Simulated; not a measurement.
Two structures of CH5InO2, closed shell, reached by relaxing down either side of one saddle point (PBE0-D4/def2-TZVP). Energies are electronic, without zero-point energy. Computed with an electronic-structure code (basis: def2-TZVPP and def2-QZVPP); correlated methods freeze the cores. Filled d shells of the heavier atoms are correlated. Core potentials replace the inner electrons of the atoms past krypton. The def2 sets are not built for correlating such inner shells, so the correlated values are less sure here. Extrapolation: Hartree–Fock as exp(−7.88 √X), correlation as X^−2.97. First:

```
9
angstrom
In 0.0527 -0.4760 0.1132
O 1.4644 -0.9372 1.4416
O -0.7982 -2.1876 -0.4066
H -0.3980 -2.9282 0.0565
C -0.4992 1.4323 -0.6485
H 1.9572 -0.1852 1.7762
H -1.2878 1.3119 -1.3896
H 0.3662 1.9085 -1.1091
H -0.8573 2.0615 0.1662
```

Second:

| atom | x (Å) | y (Å) | z (Å) |
| --- | --- | --- | --- |
| In1 | -0.6250 | -0.5032 | -0.3431 |
| O2 | 1.4021 | -1.2469 | 0.9380 |
| O3 | -0.7477 | -2.3291 | -0.0413 |
| H4 | 0.7685 | -2.0072 | 0.7600 |
| C5 | -0.5956 | 1.5563 | -0.7495 |
| H6 | 1.5533 | -1.2077 | 1.8858 |
| H7 | -1.2784 | 1.7885 | -1.5659 |
| H8 | 0.4189 | 1.8428 | -1.0263 |
| H9 | -0.8961 | 2.1065 | 0.1421 |

Task: Which bonds change from the first to the second?

Result: CH₅InO₂ ([CH3][In]([OH])[OH]) → CH₃InO ([CH3][In][O]) + H₂O (still joined by a long In–O bond); bonds formed: O2–H4; bonds broken: O3–H4; bonds weakened to dative contacts: In1–O2.

Task: Give the saddle point's structure and its height above each. (An estimate is asked for; the value comes from the calculation.)

Result: The calculation gives: 38.65 kcal/mol above the first and 1.73 kcal/mol above the second (CCSD(T) at an estimated basis limit (MP2 extrapolated from triple and quadruple zeta, plus CCSD(T) − MP2 in triple zeta)).
```xyz
9
angstrom
In -0.5093 -0.4879 -0.2682
O 1.3520 -1.2510 0.8858
O -0.6315 -2.3377 0.0481
H 0.6024 -2.0388 0.6816
C -0.5794 1.5570 -0.7364
H 1.5216 -1.1718 1.8276
H -1.2609 1.7315 -1.5676
H 0.4244 1.8835 -1.0066
H -0.9193 2.1154 0.1356
```

T1 diagnostic: at most 0.024.

Labels in which every atom is bracketed show which atoms are joined, not bond orders.

For scale, one of the runs: CCSD(T)/def2-TZVPP, 213 basis functions, launched by `dft run in.yaml --threads 4 --pin off --events-out ev --progress --plain --max-ram 9574MiB`. Hardware: 4 CPU threads of an Intel Xeon Platinum 8488C, shared host. Wall time 61 s; peak host memory 3.5 GiB.
